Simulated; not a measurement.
The gradient vanishes at this geometry of Si(CH3)(OH)3 (point group Cs).

```xyz
11

Si    -0.0955     0.0000    -0.3743
C     -0.1370     0.0000     1.4827
H     -1.1807     0.0000     1.8294
H      0.3511    -0.8945     1.8943
H      0.3511     0.8945     1.8943
O      1.4323     0.0000    -1.0454
H      2.1834     0.0000    -0.4357
O     -0.8707     1.3725    -0.8854
H     -0.5817     1.7328    -1.7372
O     -0.8707    -1.3725    -0.8854
H     -0.5817    -1.7328    -1.7372
```
Charge 0, spin multiplicity 1.

Question: Minimum or saddle, according to PBE/def2-TZVP, restricted?

Answer: Saddle of order 2, 247i, 137i cm⁻¹. Harmonic wavenumbers (cm⁻¹): 247i, 137i, 132, 203, 219, 240, 313, 332, 340, 657, 719, 752, 766, 780, 802, 909, 912, 922, 1246, 1406, 1410, 2982, 3060, 3066, 3771, 3772, 3792. The lowest imaginary mode moves mainly H7. Stepping along it and relaxing lowers the energy by 0.077 eV: the bonds are kept, in a shape that is tetrahedral (that point against this one: another conformation, H–O–Si–O torsions 15/46/61/69/136/179° against 27/91/120°), and the point group is then C1 (minimum).
